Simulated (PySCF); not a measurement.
**³³S chemical shifts**

A single conformation, no solvent, fast rotation and ring inversion assumed for equivalent nuclei, no relativistic terms. σ from GIAO-PBE0/pcSseg-1; GFN2-xTB structure; PySCF 2.14.

Shieldings were converted by a linear fit to measured shifts: ³³S (scatter 33.3 ppm rms vs sulfate, solution or neat liquid). Occasional misses reach two or three times the rms, and more in compound classes unlike the fitted ones.

**Question.** Give the ³³S shifts of `CS[C@@H]1C[C@@H]2CC[C@H]1[S@]2=O`, `c1cc2sccc2[nH]1`, `CC/C=C\CO[SiH2]S`.

**Answer.** 
```
                                                                 compound             environment  δ (ppm)
[CH3:1][S:2][C@@H:3]1[CH2:4][C@@H:5]2[CH2:6][CH2:7][C@H:8]1[S@:9]2=[O:10]    S9: sulfoxide sulfur       17
[CH3:1][S:2][C@@H:3]1[CH2:4][C@@H:5]2[CH2:6][CH2:7][C@H:8]1[S@:9]2=[O:10]      S2: sulfide sulfur     -342
                                                          c1cc2sccc2[nH]1    aromatic ring sulfur     -186
                                                         CC/C=C\CO[SiH2]S  sulfur bonded to Si, H     -548
```

**Question.** Match the shifts 60, -88, -147, -201, -565 ppm to `CP1(=S)CC[SiH2]CC1`, `C=C[S@OH4](F)(F)(F)(F)F`, `C#Cc1cnsc1C`, `NCc1ccc(F)s1`, `C#Cc1c(C=C)sc2ccoc12`.

**Answer.** 60: C#Cc1cnsc1C (aromatic ring sulfur); -88: C=C[S@OH4](F)(F)(F)(F)F (sulfur bonded to C, 5 F); -147: NCc1ccc(F)s1 (aromatic ring sulfur); -201: C#Cc1c(C=C)sc2ccoc12 (aromatic ring sulfur); -565: CP1(=S)CC[SiH2]CC1 (sulfur bonded to P).

Time and hardware: 8 timed runs behind this (PBE0/pcSseg-1 NMR shielding; inputs of 11 to 22 atoms) needed 15 s to 2.8 min of wall time each (median 39 s), on one thread of various Arm Neoverse and Intel Xeon processors (where recorded). Some hosts were shared with other jobs, which can slow a run.
